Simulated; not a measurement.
Results of a calculation; reference values are marked as such.
Ar, 18 electrons, occupied as [Ar].

Code: a radial shooting solver on a logarithmic mesh with Libxc functionals. Model: scalar-relativistic Kohn-Sham, LDA (Slater exchange, VWN5 correlation), spin-polarised, spherical densities, finite nucleus; Fermi nuclear charge, rms radius 3.4274 fm.

Energy parts (Ry):
| part | energy |
|---|---|
| total | -1055.62983 |
| kinetic | 1060.35836 |
| electron-nucleus | -2521.58216 |
| Hartree | 464.30788 |
| exchange-correlation | -58.71391 |

Orbitals (lengths in bohr, moments of r in powers of bohr; r(max) is where P^2 peaks; r(90%) holds 90 % of the orbital's charge):
orbital  occ.  eigenvalue (Ry)  r(90%)   r(max)     <r^2>   <1/r>
1s          2        -228.6056   0.153  0.05620  0.009937   17.65
2s          2        -21.75350   0.649   0.3396    0.2051   3.540
2p          6        -16.89592   0.626   0.2807    0.1772   3.449
3s          2         -1.78358    2.14    1.173     2.312  0.9922
3p          6         -0.76347    2.65    1.287     3.353  0.8311

The highest occupied level is 3p at -10.388 eV. Summed over all electrons, <r^2> = 26.23 bohr^2, which gives a Langevin (diamagnetic) susceptibility term of -20.8 x 10^-6 cm^3/mol. The electron density at the nucleus is 4320 e/bohr^3 (large components only).

The calculation behind this took 0.09 s (wall time) on one thread (processor not recorded).
